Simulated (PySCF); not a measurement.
(GeH3)3P, Ge₃H₉P.
Numbering: `[GeH3:1][P:2]([GeH3:3])[GeH3:4]` (hydrogens: H5, H6, H7 on Ge1; H8, H9, H10 on Ge3; H11, H12, H13 on Ge4)

Geometry (PBE0-D3(BJ)/def2-SVP, Å), atoms numbered from 1 in this order:
```
atom  x, y, z in Å
Ge1    1.9772   -0.7367    0.2295
P2     0.1665    0.1904   -0.8923
Ge3   -0.2276    1.9405    0.5843
Ge4   -1.4504   -1.2584   -0.0650
H5     1.6994   -0.9246    1.7355
H6     2.2848   -2.1039   -0.4070
H7     3.1843    0.2004    0.0465
H8    -0.2784    1.4681    2.0521
H9     0.9047    2.9698    0.4183
H10   -1.5727    2.5882    0.2095
H11   -2.8331   -0.7143   -0.4667
H12   -1.3814   -1.3962    1.4703
H13   -1.2327   -2.6383   -0.7112
```

The closed-shell ground state was solved at several levels (PySCF, density fitting, gas phase). Relativistic effects, spin–orbit coupling among them, are left out although an element past zinc is present.

```csv
level,basis functions,HOMO (eV),LUMO (eV),gap (eV),dipole (D)
PBE0/pcSseg-1,192,-7.27,-0.12,7.15,0.83
CAM-B3LYP/pcSseg-2,358,-8.40,0.67,9.07,0.56
```

Task: What might B3LYP/def2-SVPD (210 basis functions) give for the same quantities?

Result: HOMO -7.00 eV, LUMO -0.48 eV, gap 6.52 eV, dipole 0.50 D.

Task: Over all these levels, which gives the widest orbital gap and which the narrowest?

Result: CAM-B3LYP/pcSseg-2 (range-separated hybrid) has the widest, 9.07 eV, and B3LYP/def2-SVPD (global hybrid, 20 % exact exchange) the narrowest, 6.52 eV. Functional and basis both differ between the two, so the spread mixes both effects.

Task: How far do the dipole and the HOMO energy spread over the levels?

Result: The dipole runs from 0.50 to 0.83 D (mean 0.63 D) and the HOMO from -8.40 to -7.00 eV.

Wall-clock times with 13 atoms in the input: PBE0/pcSseg-1 NMR shielding, 42 s; CAM-B3LYP/pcSseg-2 NMR shielding, 3.2 min; TDDFT B3LYP/def2-SVPD, 4.9 min. They ran on one thread of Intel Xeon Platinum 8259CL. The times give a sense of scale, and aren't a controlled comparison. The hosts were shared with other jobs.
